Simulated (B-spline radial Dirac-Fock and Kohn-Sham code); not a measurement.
# Elastic and transport cross sections of tennessine for electrons

These are calculated numbers from a radial B-spline solver; the model is relativistic (Dirac) partial waves in the static field of the Dirac-Fock atom with Furness-McCarthy exchange, without polarisation or absorption potentials. σ_tr1 and σ_tr2 weight the cross section with 1 − P₁ and 1 − P₂ of cos θ; "backward" is the share scattered beyond 90°.

```
energy (eV)  σ (a₀²)  σ_tr1 (a₀²)  σ_tr2 (a₀²)  σ/σ_tr1  backward (%)
       1200     12.6         2.61         2.89     4.85           9.7
       1500     11.5         2.20         2.32     5.24           8.4
       1520        ?            ?            ?        ?             ?
       1620     11.1         2.06         2.15     5.41           7.9
       2000     10.2         1.70         1.76     5.96           6.8
       2300     9.52         1.49         1.54     6.41           6.2
       3000     8.41         1.12         1.21     7.49           5.4
       4870     6.67        0.641        0.772     10.4           3.9
       5000     6.59        0.621        0.753     10.6           3.8
       5170     6.48        0.596        0.730     10.9           3.7
       6600     5.75        0.439        0.574     13.1           2.9
```

Task: Fill in the row for 1.52 keV.

Result: σ = 11.5 a₀², σ_tr1 = 2.18 a₀², σ_tr2 = 2.29 a₀², σ/σ_tr1 = 5.27, backward 8.3 %. The ratio σ/σ_tr1 is roughly the number of elastic collisions that randomise the direction.
